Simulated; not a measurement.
The mean radii <r> (bohr) of the occupied orbitals of an atom or ion are listed with their occupations. All-electron calculation, scalar-relativistic Kohn-Sham, PBE, spin-polarised, spherical densities, finite nucleus; Fermi nuclear charge, rms radius of each element as measured or else 0.836 A^(1/3) + 0.57 fm. Program: a radial shooting solver on a logarithmic mesh with Libxc functionals.

| orbital | occ. | <r> |
|---|---|---|
| 1s | 2 | 0.01344 |
| 2s | 2 | 0.05641 |
| 2p | 6 | 0.05269 |
| 3s | 2 | 0.1446 |
| 3p | 6 | 0.1486 |
| 3d | 10 | 0.1351 |
| 4s | 2 | 0.2965 |
| 4p | 6 | 0.3130 |
| 4d | 10 | 0.3134 |

Name the element and its charge. Open shells, if any, are filled with parallel spins first.

Answer. Z = 93, neptunium, charge +47: Np47+ in [Kr] 4d10. The 1s radius gives Z: for a bare nucleus <r> = (2 gamma + 1)/(2Z) with gamma = sqrt(1 - (Z/c)^2), 0.01327 bohr for Z = 93, and screening makes it slightly larger (0.01344 here). The occupations add up to 46, and the charge is Z minus that.

The run behind this took 0.17 s (wall time) on one thread (processor not recorded).
